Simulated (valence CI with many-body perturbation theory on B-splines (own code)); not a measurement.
## Forbidden lines of Es50+

Calculated by valence CI with perturbative core correlation (CI+MBPT): three valence electrons over a frozen Dirac-Fock core [Kr] 4d10, a basis of 7 s, 7 p, 7 d, 7 f, 4 g, 2 h functions for each j, with the one-electron correlation potential Σ1 (screened to all orders), the two-electron term Σ2, the three-electron term Σ3, Breit, model QED; selected single and double excitations, second order for the rest, scaled by the run's own slope (own B-spline code, finite nucleus).

No measured spectrum was set against this ion. As an estimate, large intervals hold to a few tenths of a per cent, small ones and those within an open d or f shell to about a per cent. The list stops below the first excitations out of the core.

Lines 1 to 50 of 120 in falling wavelength, among levels below 273.826 eV, chosen from the decays that carry over 1 % of a level's rate. Wavelengths and rates use the calculated energies. Electric multipoles are in the length gauge, E1 and E2 with the static RPA response of the core. Weak lines are less certain than strong ones. Lines between different terms over intervals too small for the method are left out, as are lines whose strength nearly cancels. Where a level lies close to another of its J and parity, the split of strength between their lines is uncertain. Branching is blank where the lifetime is uncertain.

Levels are named by their leading jj configuration (3d3/2^4 stands for four electrons in 3d with j = 3/2), which in mixed levels can hold well under half, so a name can repeat and another be missing. Letters in brackets count levels of one name in rising energy.

| λ vac (nm) | Upper | Lower | Type | A (s⁻¹) | Branch % |
| --- | --- | --- | --- | --- | --- |
| 446.7 | (4f5/2^2 4f7/2) J=9/2 [b] | (4f5/2^2 4f7/2) J=11/2 [b] | M1 | 7.72e+01 | 1.6 |
| 353.3 | (4f5/2^2 4f7/2) J=7/2 [a] | (4f5/2^2 4f7/2) J=9/2 [a] | M1 | 3.13e+02 | 1.5 |
| 320.3 | (4f5/2^2 4f7/2) J=15/2 | (4f5/2^2 4f7/2) J=13/2 | M1 | 2.58e+02 | 100.0 |
| 236.0 | (4f5/2^3) J=5/2 | (4f5/2^3) J=3/2 | M1 | 5.10e+01 | 95.3 |
| 220.8 | (4f5/2^2 4f7/2) J=9/2 [b] | (4f5/2^2 4f7/2) J=7/2 [b] | M1 | 1.20e+03 | 24.1 |
| 197.3 | (4f5/2^2 4f7/2) J=1/2 | (4f5/2^2 4f7/2) J=3/2 [a] | M1 | 8.90e+02 | 1.4 |
| 193.0 | (4f5/2^2 4f7/2) J=3/2 [b] | (4f5/2^2 4f7/2) J=3/2 [a] | M1 | 1.14e+03 | 3.8 |
| 184.4 | (4f5/2^2 4f7/2) J=3/2 [b] | (4f5/2^2 4f7/2) J=5/2 [a] | M1 | 4.21e+02 | 1.4 |
| 174.4 | (4f5/2^2 4f7/2) J=13/2 | (4f5/2^2 4f7/2) J=11/2 [a] | M1 | 2.87e+03 | 99.8 |
| 172.0 | (4f5/2^2 4f7/2) J=11/2 [b] | (4f5/2^2 4f7/2) J=13/2 | M1 | 3.02e+02 | 5.2 |
| 171.2 | (4f5/2 4f7/2^2) J=11/2 [b] | (4f5/2 4f7/2^2) J=9/2 [a] | M1 | 9.69e+02 | 1.1 |
| 162.9 | (4f5/2 4f7/2^2) J=7/2 [d] | (4f5/2 4f7/2^2) J=5/2 [b] | M1 | 1.69e+03 | 2.1 |
| 154.6 | (4f5/2 4f7/2^2) J=17/2 | (4f5/2 4f7/2^2) J=15/2 | M1 | 1.45e+03 | 2.7 |
| 143.6 | (4f5/2 4f7/2^2) J=7/2 [c] | (4f5/2 4f7/2^2) J=9/2 [b] | M1 | 1.22e+03 | 1.1 |
| 123.7 | (4f5/2^2 4f7/2) J=11/2 [b] | (4f5/2^2 4f7/2) J=9/2 [a] | M1 | 8.88e+02 | 15.2 |
| 117.0 | (4f5/2 4f7/2^2) J=9/2 [c] | (4f5/2 4f7/2^2) J=9/2 [b] | M1 | 8.16e+02 |  |
| 102.9 | (4f5/2 4f7/2^2) J=7/2 [c] | (4f5/2 4f7/2^2) J=7/2 [b] | M1 | 2.65e+03 | 2.4 |
| 101.6 | (4f5/2 4f7/2^2) J=13/2 [b] | (4f5/2 4f7/2^2) J=13/2 [a] | M1 | 1.26e+03 | 2.1 |
| 96.90 | (4f5/2^2 4f7/2) J=9/2 [b] | (4f5/2^2 4f7/2) J=9/2 [a] | M1 | 1.66e+03 | 33.3 |
| 95.61 | (4f5/2 4f7/2^2) J=7/2 [b] | (4f5/2^2 4f7/2) J=9/2 [b] | M1 | 1.12e+03 | 1.1 |
| 92.32 | (4f5/2^3) J=5/2 | (4f5/2^3) J=9/2 | E2 | 2.49e+00 | 4.7 |
| 90.30 | (4f5/2 4f7/2^2) J=7/2 [c] | (4f5/2 4f7/2^2) J=7/2 [a] | M1 | 1.12e+04 | 10.2 |
| 86.70 | (4f5/2^2 4f7/2) J=5/2 [a] | (4f5/2^3) J=5/2 | M1 | 5.46e+03 | 7.8 |
| 86.59 | (4f5/2^2 4f7/2) J=11/2 [b] | (4f5/2^2 4f7/2) J=11/2 [a] | M1 | 8.03e+02 | 13.7 |
| 86.26 | (4f5/2 4f7/2^2) J=7/2 [a] | (4f5/2^2 4f7/2) J=5/2 [b] | M1 | 5.41e+03 | 6.1 |
| 84.91 | (4f5/2^2 4f7/2) J=3/2 [a] | (4f5/2^3) J=5/2 | M1 | 3.32e+03 | 5.1 |
| 84.18 | (4f5/2^2 4f7/2) J=7/2 [a] | (4f5/2^3) J=5/2 | M1 | 1.20e+03 | 5.7 |
| 82.55 | (4f5/2 4f7/2^2) J=11/2 [a] | (4f5/2^2 4f7/2) J=11/2 [b] | M1 | 4.20e+03 | 4.1 |
| 79.00 | (4f5/2 4f7/2^2) J=9/2 [c] | (4f5/2 4f7/2^2) J=7/2 [a] | M1 | 7.31e+03 |  |
| 77.24 | (4f5/2 4f7/2^2) J=7/2 [b] | (4f5/2^2 4f7/2) J=5/2 [b] | M1 | 8.29e+03 | 8.4 |
| 77.23 | (4f5/2 4f7/2^2) J=9/2 [c] | (4f5/2 4f7/2^2) J=9/2 [a] | M1 | 2.31e+03 |  |
| 75.66 | (4f5/2 4f7/2^2) J=9/2 [b] | (4f5/2^2 4f7/2) J=9/2 [b] | M1 | 2.48e+04 | 16.8 |
| 74.90 | (4f5/2 4f7/2^2) J=3/2 [a] | (4f5/2^2 4f7/2) J=3/2 [b] | M1 | 2.53e+03 |  |
| 74.48 | (4f5/2 4f7/2^2) J=3/2 [a] | (4f5/2^2 4f7/2) J=5/2 [b] | M1 | 8.88e+03 |  |
| 74.30 | (4f5/2 4f7/2^2) J=7/2 [d] | (4f5/2 4f7/2^2) J=7/2 [b] | M1 | 1.29e+04 | 15.7 |
| 74.03 | (4f5/2 4f7/2^2) J=13/2 [a] | (4f5/2^2 4f7/2) J=13/2 | M1 | 1.79e+04 | 8.5 |
| 72.53 | (4f5/2^2 4f7/2) J=9/2 [b] | (4f5/2^2 4f7/2) J=11/2 [a] | M1 | 2.69e+02 | 5.4 |
| 68.73 | (4f5/2 4f7/2^2) J=15/2 | (4f5/2^2 4f7/2) J=15/2 | M1 | 4.20e+04 | 44.1 |
| 68.23 | (4f5/2 4f7/2^2) J=11/2 [b] | (4f5/2^2 4f7/2) J=9/2 [b] | M1 | 1.73e+04 | 20.1 |
| 67.52 | (4f5/2 4f7/2^2) J=7/2 [d] | (4f5/2 4f7/2^2) J=7/2 [a] | M1 | 4.85e+03 | 5.9 |
| 67.39 | (4f5/2^2 4f7/2) J=7/2 [b] | (4f5/2^3) J=5/2 | M1 | 8.23e+04 | 97.0 |
| 66.72 | (4f5/2 4f7/2^2) J=7/2 [b] | (4f5/2^2 4f7/2) J=7/2 [b] | M1 | 1.20e+04 | 12.2 |
| 65.24 | (4f5/2 4f7/2^2) J=5/2 [a] | (4f5/2^2 4f7/2) J=3/2 [b] | M1 | 1.03e+04 | 9.8 |
| 63.41 | (4f5/2^2 4f7/2) J=5/2 [a] | (4f5/2^3) J=3/2 | M1 | 6.47e+04 | 92.2 |
| 62.44 | (4f5/2^2 4f7/2) J=3/2 [a] | (4f5/2^3) J=3/2 | M1 | 6.21e+04 | 94.9 |
| 61.32 | (4f5/2 4f7/2^2) J=9/2 [a] | (4f5/2^2 4f7/2) J=7/2 [a] | M1 | 3.93e+04 | 21.9 |
| 60.92 | (4f5/2^2 4f7/2) J=11/2 [a] | (4f5/2^3) J=9/2 | M1 | 1.31e+05 | 100.0 |
| 60.46 | (4f7/2^3) J=15/2 | (4f5/2 4f7/2^2) J=15/2 | M1 | 5.76e+04 |  |
| 60.26 | (4f5/2 4f7/2^2) J=7/2 [a] | (4f5/2^2 4f7/2) J=7/2 [a] | M1 | 1.55e+04 | 17.6 |
| 59.23 | (4f5/2^2 4f7/2) J=5/2 [b] | (4f5/2^3) J=5/2 | M1 | 4.79e+04 | 57.0 |

Run time: the run behind this took 42 s (wall time) on one thread of Intel Xeon at 2.3 GHz. The host was shared, so the time is rough.
